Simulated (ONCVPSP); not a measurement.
**PBEsol ONCV dataset for Pu, scalar-relativistic all-electron reference.**

ONCVPSP 4.0.1 was run on this input:

```
# ATOM AND REFERENCE CONFIGURATION
# atsym  z   nc   nv     iexc    psfile
  Pu 94.00   15    1  -116133      upf
#
#   n    l    f
    1    0    2.00
    2    0    2.00
    2    1    6.00
    3    0    2.00
    3    1    6.00
    3    2   10.00
    4    0    2.00
    4    1    6.00
    4    2   10.00
    4    3   14.00
    5    0    2.00
    5    1    6.00
    5    2   10.00
    6    0    2.00
    6    1    6.00
    5    3    6.00
#
# PSEUDOPOTENTIAL AND OPTIMIZATION
# lmax
    3
#
#   l,   rc,      ep,       ncon, nbas, qcut
    0    1.85    0.15    4    7    3.00
    1    2.30    0.44    4    8    2.80
    2    1.20    0.22    3    8    7.20
    3    1.20    0.00    4    7    8.50
#
# LOCAL POTENTIAL
# lloc, lpopt,  rc(5),   dvloc0
    4    5    1.00    6.00
#
# VANDERBILT-KLEINMAN-BYLANDER PROJECTORs
# l, nproj, debl
    0    1    0.40
    1    2    0.40
    2    1    1.30
    3    1    3.70
#
# MODEL CORE CHARGE
# icmod, fcfact, rcfact
    0    0.00    0.00
#
# LOG DERIVATIVE ANALYSIS
# epsh1, epsh2, depsh
   -2.00    5.00    0.02
#
# OUTPUT GRID
# rlmax, drl
    6.00    0.01
#
# TEST CONFIGURATIONS
# ncnf
    4
# nvcnf
#   n    l    f
    2
    5    3    6.00
    7    0    2.00
#
    2
    5    3    6.00
    7    0    1.00
#
    1
    5    3    5.00
#
    2
    5    3    6.00
    7    1    1.00
#
```

Command:

```bash
oncvpsp.x < Pu.dat > Pu.out
```

Output (shortened: citation, most of the input echo, consistency checks and plot data are left out):

```
ONCVPSP  (Optimized Norm-Conservinng Vanderbilt PSeudopotential)
scalar-relativistic version 4.0.1

#   n    l    f        energy (Ha)
    1    0    2.00    -4.4975505E+03
    2    0    2.00    -8.4822869E+02
    2    1    6.00    -6.9877511E+02
    3    0    2.00    -2.1595530E+02
    3    1    6.00    -1.7471945E+02
    3    2   10.00    -1.4028280E+02
    4    0    2.00    -5.6021965E+01
    4    1    6.00    -4.2573829E+01
    4    2   10.00    -2.9501647E+01
    4    3   14.00    -1.5790162E+01
    5    0    2.00    -1.2881076E+01
    5    1    6.00    -8.6765602E+00
    5    2   10.00    -4.3783487E+00
    6    0    2.00    -2.2961005E+00
    6    1    6.00    -1.3147444E+00
    5    3    6.00    -5.5964501E-01

Reference configufation results
  iterations    25
  all-electron total energy (Ha)   -2.95632699D+04

Begin loop to  construct optimized pseudo wave functions
and semi-local pseudopoentials for all angular momenta

   Wellstate for l =  0  n =  8
     eigenvalue =   0.1500
     asymptotic potential =   0.6500
     half-point radius =  5.1165

Calculating optimized projector #   1

 for l=   0

    Fraction of norm inside rc  0.044741
    Optimizing pswf for qcut=   3.01 a_B^-1,  ecut=   4.53 Ha

optimize: ERROR ps0norm > uunorm, code will stop
```

The run stopped because the continuity conditions at rc already need more norm inside rc than the all-electron wave has, so norm conservation cannot be met.

The run took about 0.36 s on one core of a shared server CPU.
